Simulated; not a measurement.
Species: Cr V. Configuration: [Ar] 3d2. All-electron calculation, scalar-relativistic Kohn-Sham, r2SCAN, spin-polarised, spherical densities, finite nucleus; open shells are filled with parallel spins first; meta-GGA in the generalised Kohn-Sham scheme; Fermi nuclear charge, rms radius 3.6452 fm. Program: a radial shooting solver on a logarithmic mesh with Libxc functionals.

Normalised radial functions P(r) = r R(r), r in bohr:

| r | 3s up | 3s down |
|---|---|---|
| 0.00669 | 0.1562 | 0.1552 |
| 0.008642 | 0.1913 | 0.1900 |
| 0.01116 | 0.2306 | 0.2291 |
| 0.01454 | 0.2736 | 0.2719 |
| 0.01878 | 0.3137 | 0.3117 |
| 0.02426 | 0.3456 | 0.3434 |
| 0.03133 | 0.3593 | 0.3570 |
| 0.0408 | 0.3399 | 0.3377 |
| 0.0527 | 0.2726 | 0.2709 |
| 0.06808 | 0.1445 | 0.1435 |
| 0.08794 | -0.0471 | -0.0469 |
| 0.1136 | -0.2820 | -0.2804 |
| 0.1479 | -0.5120 | -0.5088 |
| 0.1911 | -0.6330 | -0.6287 |
| 0.2468 | -0.5563 | -0.5517 |
| 0.3188 | -0.2305 | -0.2271 |
| 0.4151 | 0.3097 | 0.3098 |
| 0.5363 | 0.8501 | 0.8479 |
| 0.6927 | 1.1716 | 1.1681 |
| 0.8948 | 1.1379 | 1.1368 |
| 1.156 | 0.8237 | 0.8260 |
| 1.505 | 0.4292 | 0.4338 |
| 1.944 | 0.1586 | 0.1628 |
| 2.511 | 0.0378 | 0.0395 |
| 3.244 | 0.0052 | 0.0056 |
| 4.224 | 0.0003 | 0.0004 |
| 5.457 | 0.0000 | 0.0000 |
| 7.049 | 0.0000 | 0.0000 |

3s up: eigenvalue -136.89 eV, 2 radial nodes at r = 0.0831, 0.360 bohr, <r> = 0.874 bohr, 90 % of the charge inside 1.30 bohr. 3s down: eigenvalue -133.55 eV, 2 radial nodes at r = 0.0831, 0.360 bohr, <r> = 0.878 bohr, 90 % of the charge inside 1.30 bohr.

Run time: the calculation behind this took 0.12 s on one thread (processor not recorded).
